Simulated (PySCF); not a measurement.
# Telling isomers of C8H7P apart by NMR

Computed data (PySCF 2.14): shielding tensors at PBE0/pcSseg-1 (GIAO), GFN2-xTB geometry. Rapidly exchanging positions averaged, a single conformation, non-relativistic Hamiltonian, no solvent model.

δ = σ(ref) − σ, references computed at the same level: $^{1}$H (31.72 ppm) and $^{13}$C (186.93 ppm) vs TMS. Splittings of carbon signals by F and P are missing where no couplings were computed. Where no couplings were computed, multiplicities follow the n + 1 count of equivalent neighbours, and m marks all less simple cases (inequivalent or close neighbours, rings, F or P nearby). Shifts are as computed. Against solution values, carbons near 30 ppm lie about +3 ppm off and those near 130 ppm about +5 ppm. Of 1211 compounds with measured shifts, 218 miss one by over three times the rms of a fit or turn the order of signals round; such compounds aren't used in these exercises.

(1) Tabulate the signals of `Cc1ccccc1C#P`, `P#CCc1ccccc1`, `c1ccc2[pH]ccc2c1`, `C#Cc1cpccc1C`, `C1=C(c2ccccc2)P1` and their relative energies.

(2) What is the quickest way to tell c1ccc2[pH]ccc2c1 from C#Cc1cpccc1C?

(3) What is the quickest way to tell c1ccc2[pH]ccc2c1 from C1=C(c2ccccc2)P1?

(4) What is the quickest way to tell Cc1ccccc1C#P from c1ccc2[pH]ccc2c1?

## Answers

(1) 
```tsv
SMILES	carbon types	δC	δH	E rel. (kcal/mol)
Cc1ccccc1C#P	3×C 4×CH 1×CH3	175.1, 151.6, 143.2, 135.5, 134.1, 132.2, 131.0, 25.3	8.07 (m, 1H), 7.54 (m, 1H), 7.51 (m, 1H), 7.44 (m, 1H), 2.73 (s, 3H)	16.8
P#CCc1ccccc1	2×C 5×CH 1×CH2	183.9, 144.2, 134.9, 134.6, 132.6, 40.4	7.69 (m, 2H), 7.61 (m, 2H), 7.58 (m, 1H), 3.81 (m, 2H)	24.2
c1ccc2[pH]ccc2c1	2×C 6×CH	152.7, 148.5, 148.0, 139.2, 135.7, 132.9, 130.8, 129.4	8.11 (m, 1H), 7.96 (m, 1H), 7.70 (m, 1H), 7.69 (m, 1H), 7.56 (m, 1H), 6.97 (m, 1H), 5.26 (m, 1H)	0.0
C#Cc1cpccc1C	3×C 4×CH 1×CH3	171.1, 165.2, 148.4, 139.8, 131.8, 94.5, 88.4, 27.3	9.52 (m, 1H), 9.10 (m, 1H), 8.12 (m, 1H), 3.28 (s, 1H), 2.75 (s, 3H)	42.4
C1=C(c2ccccc2)P1	2×C 6×CH	138.6, 135.8, 134.2, 132.6, 132.5, 114.2	8.13 (m, 2H), 7.89 (m, 1H), 7.81 (m, 2H), 7.72 (m, 1H), 2.12 (m, 1H)	37.1
```

Energies are electronic energies at PBE0/pcSseg-1 on these geometries, without zero-point or thermal terms, each for the one conformer computed, which needn't be the lowest.

(2) Both give the same number of carbon signals, but DEPT or the intensities differ. The first has an aromatic CH at 129.4 ppm, the second a methyl carbon on an aromatic ring (CH3) at 27.3 ppm. Their most deshielded carbons lie at 152.7 and 171.1 ppm. In the proton spectra the most deshielded non-exchanging signals are 8.11 (m, 1H) and 9.52 (m, 1H).

(3) Count the carbon signals: 8 against 6. The first has a ring-fusion aromatic carbon (C) at 152.7 ppm, the second a substituted aromatic carbon (C) at 132.5 ppm. Their most deshielded carbons lie at 152.7 and 138.6 ppm.

(4) Both give the same number of carbon signals, but DEPT or the intensities differ. The first has a methyl carbon on an aromatic ring (CH3) at 25.3 ppm, the second a unsaturated ring CH at 148.5 ppm. Their most deshielded carbons lie at 175.1 and 152.7 ppm.

Run times: 5 timed runs behind this (PBE0/pcSseg-1 NMR shielding; inputs of 16 atoms) took 30 to 82 s of wall time each (median 58 s), on one thread of various Arm Neoverse and Intel Xeon processors (where recorded). Some hosts were shared with other jobs, which can slow a run.
